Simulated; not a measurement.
Reactions of `C[O][Ga]([Cl])[Cl]`.

Gas-phase electronic energies from the program, PBE0-D4/def2-TZVP geometries. CBS: MP2 limit from def2 TZ/QZ plus the TZ coupled-cluster correction, frozen cores. This one scheme is used for every species. Functionals use def2-TZVPP. Open shells (•) are unrestricted, without spin–orbit coupling. For Br, Ga, Ge outer-core shells are correlated without core-valence functions, which leaves a few kJ/mol of doubt a bond. Scalar relativity is left out up to krypton. One conformer a species, not always the lowest. Close contacts that the SMILES don't draw, and that count in the energies: Cl···B 2.30 Å in `CBC(C)Cl`.

```json
{"reaction": "`C[O][Ga]([Cl])[Cl]` + `[NH2][GeH2][OH]` → `C[O][Ga]([OH])[Cl]` + `[NH2][GeH2][Cl]`", "PBE-D4 (kJ/mol)": "-4", "HF/CBS(def2) (kJ/mol)": "6", "PBE0-D4 (kJ/mol)": "-1", "ωB97M-V (kJ/mol)": "0", "CCSD(T)/CBS(def2) (kJ/mol)": "0"}
{"reaction": "`C[O][Ga]([Cl])[Cl]` + H₂O → `C[O][Ga]([OH])[Cl]` + HCl", "PBE-D4 (kJ/mol)": "58", "HF/CBS(def2) (kJ/mol)": "63", "PBE0-D4 (kJ/mol)": "62", "ωB97M-V (kJ/mol)": "58", "CCSD(T)/CBS(def2) (kJ/mol)": "58"}
{"reaction": "`C[O][Ga]([Cl])[Cl]` → `[CH3]`• + `[O][Ga]([Cl])[Cl]`•", "PBE-D4 (kJ/mol)": "414", "HF/CBS(def2) (kJ/mol)": "243", "PBE0-D4 (kJ/mol)": "402", "ωB97M-V (kJ/mol)": "412", "CCSD(T)/CBS(def2) (kJ/mol)": "420"}
{"reaction": "`C[O][Ga]([Cl])[Cl]` + NH₃ → `C[O][Ga]([NH2])[Cl]` + HCl", "PBE-D4 (kJ/mol)": "73", "HF/CBS(def2) (kJ/mol)": "81", "PBE0-D4 (kJ/mol)": "74", "ωB97M-V (kJ/mol)": "72", "CCSD(T)/CBS(def2) (kJ/mol)": "68"}
{"reaction": "`C[O][Ga]([Cl])[Cl]` + `CBC(C)N` → `C[O][Ga]([NH2])[Cl]` + `CBC(C)Cl`", "PBE-D4 (kJ/mol)": "37", "HF/CBS(def2) (kJ/mol)": "65", "PBE0-D4 (kJ/mol)": "43", "ωB97M-V (kJ/mol)": "43", "CCSD(T)/CBS(def2) (kJ/mol)": "37"}
{"reaction": "`C[O][Ga]([Cl])[Cl]` → `[Cl][GaH][Cl]` + `C=O`", "PBE-D4 (kJ/mol)": "148", "HF/CBS(def2) (kJ/mol)": "127", "PBE0-D4 (kJ/mol)": "158", "ωB97M-V (kJ/mol)": "149", "CCSD(T)/CBS(def2) (kJ/mol)": "155"}
{"reaction": "`C[O][Ga]([Cl])[Cl]` + silanol → `[SiH3][O][Ga]([Cl])[Cl]` + CH₃OH", "PBE-D4 (kJ/mol)": "-10", "HF/CBS(def2) (kJ/mol)": "-25", "PBE0-D4 (kJ/mol)": "-15", "ωB97M-V (kJ/mol)": "-15", "CCSD(T)/CBS(def2) (kJ/mol)": "-15"}
{"reaction": "`C[O][Ga]([Cl])[Cl]` + CH₄ → `C[O][Ga]([CH3])[Cl]` + HCl", "PBE-D4 (kJ/mol)": "113", "HF/CBS(def2) (kJ/mol)": "138", "PBE0-D4 (kJ/mol)": "117", "ωB97M-V (kJ/mol)": "117", "CCSD(T)/CBS(def2) (kJ/mol)": "113"}
{"reaction": "`C[O][Ga]([Cl])[Cl]` + HBr → `[Cl][Ga]([Cl])[Br]` + CH₃OH", "PBE-D4 (kJ/mol)": "-68", "HF/CBS(def2) (kJ/mol)": "-78", "PBE0-D4 (kJ/mol)": "-74", "ωB97M-V (kJ/mol)": "-69", "CCSD(T)/CBS(def2) (kJ/mol)": "-66"}
{"reaction": "`C[O][Ga]([Cl])[Cl]` + CH₃SH → `C[S][Ga]([Cl])[Cl]` + CH₃OH", "PBE-D4 (kJ/mol)": "-45", "HF/CBS(def2) (kJ/mol)": "-28", "PBE0-D4 (kJ/mol)": "-47", "ωB97M-V (kJ/mol)": "-39", "CCSD(T)/CBS(def2) (kJ/mol)": "-40"}
```

Largest T1 diagnostic: 0.015, for `C=O`.

Wall-clock times of runs on species here (2 to 15 atoms): PBE-D4/def2-TZVPP single point (23 runs), 0.25 to 6 s each on 2 to 4 threads; PBE0-D4/def2-TZVPP single point (23 runs), 0.2 to 10 s each on 2 to 4 threads; B97M-V/def2-TZVPP single point (19 runs), 0.55 to 22 s each on 2 to 4 threads; CCSD(T)/def2-TZVPP single point (23 runs), 0.25 s to 15 min each on 2 to 4 threads, plus one NVIDIA H100 GPU for 2 of the runs; PBE0-D4/def2-TZVP relaxation (23 runs), 0.65 to 62 s each on 2 to 4 threads, plus one NVIDIA H100 GPU for 2 of the runs; PBE0-D4/def2-TZVP vibrational analysis (19 runs), 0.8 s to 3.5 min each on 2 to 4 threads. They ran on various AMD EPYC, Arm Neoverse and Intel Xeon processors (where recorded). Some hosts and some GPUs were shared with other jobs. The program was a development build.
